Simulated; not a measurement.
Reactions of C₈H₁₈, SMILES `CC(C)C(C)C(C)C`.

Isolated molecules relaxed with PBE0-D4/def2-TZVP; ΔE leaves out vibrations. CBS: MP2 limit from def2 TZ/QZ plus the TZ coupled-cluster correction, frozen cores. This one scheme is used for every species, atoms too. DFT in def2-TZVPP. No spin–orbit coupling; open shells (•) take unrestricted orbitals. Spin–orbit coupling would lower the free atoms: a little for C. Elements past krypton have def2 core potentials. Bonds to Br, In, Mg, Zn are less sure, by a few kJ/mol each and by 10 to 20 or more in all where they break to atoms, as the def2 sets lack core-valence functions. Scalar relativity is left out up to krypton. Each species was taken in one conformer, which may not be the lowest.

| reaction | CCSD(T)/CBS(def2) (kJ/mol) |
| --- | --- |
| `CC(C)C(C)C(C)C` + `[OH][InH][Br]` → `C[O][InH][Br]` + `CCC(C)C(C)C` | 50 |
| `CC(C)C(C)C(C)C` + `[MgH][Cl]` → `C[CH](C)[Mg][Cl]` + `CCC(C)C` | -8 |
| `CC(C)C(C)C(C)C` + H₂S → `CC(C)C(C)S` + propane | ? |
| `CC(C)C(C)C(C)C` + `[OH][Zn][SH]` → `C[S][Zn][OH]` + `CCC(C)C(C)C` | 22 |
| `CC(C)C(C)C(C)C` → 8 C• + 18 H• | 10368 |
| `CC(C)C(C)C(C)C` → `CC(C)CC(C)C` + `[CH2]` (triplet) | 423 |
| `CC(C)C(C)C(C)C` + H₂ → `CCC(C)C` + propane | -65 |
| `CC(C)C(C)C(C)C` → `CCC(C)CC(C)C` | ? |
| `CC(C)C(C)C(C)C` + H₂ → `CCC(C)C(C)C` + CH₄ | -72 |
| `CC(C)C(C)C(C)C` + H₂ → `CC(C)CC(C)C` + CH₄ | ? |

Problem. Fill in the missing values. (An estimate is asked.)

Solution. Computed: `CC(C)C(C)C(C)C` + H₂S → `CC(C)C(C)S` + propane: -1.4 kJ/mol; `CC(C)C(C)C(C)C` → `CCC(C)CC(C)C`: -10.0 kJ/mol; `CC(C)C(C)C(C)C` + H₂ → `CC(C)CC(C)C` + CH₄: -79.9 kJ/mol.

Largest T1 diagnostic: 0.016, for `[OH][Zn][SH]`.

Wall times of runs on species here (2 to 26 atoms): PBE0-D4/def2-TZVPP single point (17 runs), 0.05 to 21 s each on 2 to 6 threads, plus one NVIDIA H100 GPU for 6 of the runs; PBE0-D4/def2-TZVP vibrational analysis (10 runs), 0.15 s to 3.1 min each on 2 to 4 threads. They ran on various AMD EPYC, Arm Neoverse and Intel Xeon processors (where recorded). Some hosts and some GPUs were shared, and the program was a development build.
